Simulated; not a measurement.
Basis-set series for C2H6BrGaS (`C[CH2][Ga]([SH])[Br]`). The species carries charge 0 and has multiplicity 1. All single points use the PBE0-D4/def2-TZVP geometry. It is one conformer, not always the lowest.

Z-matrix (Å, degrees):
```
C
C 1 1.523
H 1 1.094 2 111.2
H 1 1.093 2 111.8 3 119.9
H 1 1.093 2 111.8 3 -119.9
Ga 2 1.961 1 114.0 3 180.0
H 2 1.094 1 111.6 3 -59.1
H 2 1.094 1 111.6 3 59.1
Br 6 2.302 2 121.3 1 179.8
S 6 2.198 2 123.5 1 -0.1
H 10 1.343 6 93.4 2 -180.0
```

```csv
functional,basis,functions,energy (Eh),HOMO (eV),LUMO (eV)
PBE0-D4,def2-TZVPP,284,-4976.39838,-7.76,-1.03
PBE0-D4,def2-QZVPP,542,-4976.51055,-7.77,-1.06
ωB97M-V,def2-TZVPP,284,-4976.85750,-9.94,0.68
ωB97M-V,def2-QZVPP,542,-4976.96586,-9.97,0.57
```

(1) Give the rows for def2-SVP. (Estimate.)

Results:

(1) Computed: 
| functional | basis | functions | energy (Eh) | HOMO (eV) | LUMO (eV) |
| --- | --- | --- | --- | --- | --- |
| PBE0-D4 | def2-SVP | 140 | -4975.61461 | -7.64 | -0.89 |
| ωB97M-V | def2-SVP | 140 | -4976.07205 | -9.79 | 0.86 |

Positive LUMOs are unbound and depend on the basis. Scalar relativity is left out up to krypton.

Wall times of runs on this molecule (11 atoms): PBE0-D4/def2-SVP single point, 2.5 s; B97M-V/def2-TZVPP single point, 20 s; PBE0-D4/def2-QZVPP single point, 26 s; PBE0-D4/def2-TZVP vibrational analysis, 6.1 min. They ran on 4 threads of Arm Neoverse V1. The hosts were shared, and the program was a development build.
